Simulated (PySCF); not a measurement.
**Bond length, frequency and bond energy of CmO by level of theory**

State: nonet, about 7.2 electrons in the 5f shell (Mulliken). Set-up: PySCF, spin-free X2C with a Gaussian nucleus, basis sets Cm ANO-RCC-VDZP, O ANO-RCC-VDZP. De refers to Cm (5f7 6d1 7s2) + O in their high-spin ground configurations, without counterpoise correction. The functionals are run spin-unrestricted. A positive dipole means Cm(−)O(+).

```json
{"Level": "ROHF", "Re (Å)": "1.859", "ωe (cm⁻¹)": "841", "De (eV)": "n/a", "μ (D)": "-6.45", "CPU s a point (SCF and correlation, without the integrals)": "2.8"}
{"Level": "ROHF-MP2", "Re (Å)": "1.851", "ωe (cm⁻¹)": "820", "De (eV)": "n/a", "μ (D)": "n/a", "CPU s a point (SCF and correlation, without the integrals)": "4.1"}
{"Level": "ROHF-SCS-MP2", "Re (Å)": "1.859", "ωe (cm⁻¹)": "812", "De (eV)": "n/a", "μ (D)": "n/a", "CPU s a point (SCF and correlation, without the integrals)": "n/a"}
{"Level": "ROHF-CCSD", "Re (Å)": "1.855", "ωe (cm⁻¹)": "825", "De (eV)": "6.37", "μ (D)": "n/a", "CPU s a point (SCF and correlation, without the integrals)": "n/a"}
{"Level": "ROHF-CCSD(T)", "Re (Å)": "1.861", "ωe (cm⁻¹)": "806", "De (eV)": "6.63", "μ (D)": "n/a", "CPU s a point (SCF and correlation, without the integrals)": "74"}
{"Level": "PBE", "Re (Å)": "1.849", "ωe (cm⁻¹)": "808", "De (eV)": "7.99", "μ (D)": "-4.46", "CPU s a point (SCF and correlation, without the integrals)": "3"}
{"Level": "r²SCAN", "Re (Å)": "1.843", "ωe (cm⁻¹)": "827", "De (eV)": "7.60", "μ (D)": "-4.70", "CPU s a point (SCF and correlation, without the integrals)": "3.7"}
{"Level": "M06-L", "Re (Å)": "1.855", "ωe (cm⁻¹)": "794", "De (eV)": "6.93", "μ (D)": "-4.78", "CPU s a point (SCF and correlation, without the integrals)": "3.8"}
{"Level": "r²SCANh", "Re (Å)": "1.840", "ωe (cm⁻¹)": "834", "De (eV)": "7.26", "μ (D)": "-4.85", "CPU s a point (SCF and correlation, without the integrals)": "4.6"}
{"Level": "PBE0", "Re (Å)": "1.836", "ωe (cm⁻¹)": "837", "De (eV)": "7.05", "μ (D)": "-4.94", "CPU s a point (SCF and correlation, without the integrals)": "7.5"}
```

Q: Which functional lies closest to ROHF-CCSD(T) in De, which farthest, and by how much do they differ from it?

A: Closest is M06-L (-0.6 pm in Re, -1.5 % in ωe, +0.30 eV in De against ROHF-CCSD(T) in the same basis), farthest PBE (-1.2 pm in Re, +0.2 % in ωe, +1.36 eV in De). CCSD(T) converges more slowly with the basis than the functionals do and binds too weakly in this one, so the order can change at the basis-set limit.

Q: What does a quarter of exact exchange do here, going from PBE to PBE0?

A: PBE0 less PBE: -1.3 pm in Re, +3.6 % in ωe, -0.94 eV in De. Exact exchange removes part of the self-interaction that spreads semilocal densities, and in most molecules shortens and stiffens the bond and lowers De.

Q: What does the step from GGA to meta-GGA do here, going from PBE to r²SCAN?

A: r²SCAN less PBE: -0.6 pm in Re, +2.4 % in ωe, -0.39 eV in De. 

Correlated steps freeze 35 core orbitals. Correlated levels converge slowly with the basis: in double zeta they bind strong bonds too weakly, by up to about 1 eV, and carry superposition errors of some tenths. Spin–orbit coupling is left out, which matters for elements this heavy, above all for dissociation energies. With d or f electrons several states lie close, and the lowest PBE0 determinant need not be the measured ground state.

The whole job (state search and all levels along the bond) took about 21 min on 2 threads of Intel Xeon Platinum 8488C (shared host), peak memory 3.1 GiB.
